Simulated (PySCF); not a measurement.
The numbers are results of TPSSh-D3(BJ)/def2-TZVP // B3LYP-D3(BJ)/def2-TZVP in PySCF, not measurements. Isolated molecules, 0 K electronic values unless said otherwise. One relaxed conformer stands for a flexible species; it need not be the lowest. Excitations are Tamm–Dancoff values on a coarser integration grid. The basis has no diffuse functions, so Rydberg states are missing or too high.

Reference species (SMILES): `[SiH]1=C(O1)[SiH3]` (neutral, multiplicity 1).

| Property | Value |
|---|---|
| S1 oscillator strength | 0.010 |
| HOMO | -6.07 eV |
| S1–T1 gap (TDA) | 0.69 eV |

After one change: the S1 oscillator strength stays essentially unchanged; the HOMO drops by 0.66 eV; the S1–T1 gap (TDA) hardly moves.

Problem. Name the change that produced these shifts. The new species is one of these.
A. `O=[SiH]C=[SiH2]` (O–Si–C–Si torsion 0°)
B. `C1=[SiH][SiH2]O1`
C. `O=C=[SiH][SiH3]`
D. `[SiH2]=[Si]1CO1`

Solution. A, `O=[SiH]C=[SiH2]` (O–Si–C–Si torsion 0°)
